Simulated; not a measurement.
Results at the PBE0-D4/def2-TZVP geometry: size of the dipole moment (B3LYP/def2-TZVPP) 3.90 D; HOMO energy (ωB97M-V/def2-TZVPP) -8.98 eV; LUMO energy (B3LYP/def2-TZVPP) -1.54 eV.

(1) Which molecule gave them?
A. `C[C@@]12[C@H]3[C@H]4[C@H]5[C@@H]1[Ti]45321678([CH3])([F])[C@@H]2[C@H]1[C@H]6[C@@]7(C)[C@@H]28`
B. `C[O][Hf]1234([CH3])([O]C)[C@@H]5[C@H]1[C@H]2[C@@]3(F)[C@@H]54`
C. `[F][Zr]12345678([Cl])([C@H]9[C@@H]1[C@@H]2[C@@H]3[C@H]94)[C@H]1[C@@H]5[C@@H]6[C@@H]7[C@H]18`
D. `CC[C@]12[C@H]3[C@H]4[C@H]5[C@@H]1[Sc]4532([CH3])[OH]`

Answers

(1) C. The others give `CC[C@]12[C@H]3[C@H]4[C@H]5[C@@H]1[Sc]4532([CH3])[OH]`: 2.12, -8.63, -1.38; `C[O][Hf]1234([CH3])([O]C)[C@@H]5[C@H]1[C@H]2[C@@]3(F)[C@@H]54`: 1.42, -9.07, -0.18; `C[C@@]12[C@H]3[C@H]4[C@H]5[C@@H]1[Ti]45321678([CH3])([F])[C@@H]2[C@H]1[C@H]6[C@@]7(C)[C@@H]28`: 2.02, -8.44, -1.59.

B3LYP here is the variant with VWN-RPA as its local correlation; programs differ in this.

Wall-clock times of runs on species here: PBE0-D4/def2-TZVP relaxation (4 runs), 51 s to 3.2 min each. They ran on one NVIDIA H100 GPU, with 4 to 11 threads of AMD EPYC 7R13 (where recorded). Some shared hosts and GPUs; development build.
